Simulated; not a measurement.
`[F][Al]([Br])[Br]` + `C[Si](Cl)(Cl)C#N` → `[Cl][Al]([Br])[Br]` + `C[Si](F)(Cl)C#N`  (redistribution)

Program: an electronic-structure code. Geometries: PBE0-D4/def2-TZVP. ΔE: electronic, gas phase. CCSD(T)/CBS is the MP2 limit (def2-TZVPP, def2-QZVPP) plus CCSD(T) − MP2 in def2-TZVPP, frozen cores. DFT in def2-TZVPP. HSE06 is defined as in plane-wave codes. For Br outer-core shells are correlated without core-valence functions, which leaves a few kJ/mol of doubt a bond. Scalar relativity is left out up to krypton.

| level | ΔE (eV) |
| --- | --- |
| PBE0-D4 | -0.25 |
| r2SCAN0-D4 | -0.29 |
| HSE06-D4 | -0.26 |
| ωB97M-V | -0.27 |
| BLYP | -0.25 |
| PBE0 | -0.27 |
| CAM-B3LYP | -0.29 |
| CCSD/CBS(def2) | -0.28 |

Problem. What does CCSD(T)/CBS give? (Best estimate.)

Solution. The program gave: -0.26 eV. The listed levels differ from it by 0.01, -0.03, 0.00, -0.01, 0.01, -0.01, -0.03, -0.02 eV.

Largest T1 diagnostic among the species: 0.012.

From PBE to PBE0 (25 % exact exchange), in def2-TZVPP and without D4, ΔE moves by −0.04 eV. At CCSD(T), def2-SVP lies +0.05 eV from the extrapolated value and def2-TZVPP −0.01 eV. Leaving LDA and LC-ωPBE aside and taking each functional with its dispersion term where it has one, the values, not all of them listed here, spread over 0.11 eV, from BHLYP-D4 to revPBE-D4.

CCSD(T)/CBS has its own doubt, a few kJ/mol and more with outer-core shells, so smaller differences from it don't rank the levels.

Wall times of runs on species here (4 to 9 atoms): revPBE-D4/def2-TZVPP single point (4 runs), 1.6 to 3.9 s each on 2 to 4 threads; PBE0-D4/def2-TZVP vibrational analysis (4 runs), 49 s to 5 min each on 2 to 4 threads, plus one NVIDIA H100 GPU for 2 of the runs. They ran on AMD EPYC 7R13 or Intel Xeon Platinum 8259CL (where recorded). Some hosts and some GPUs were shared, so the times are rough. The program was a development build.
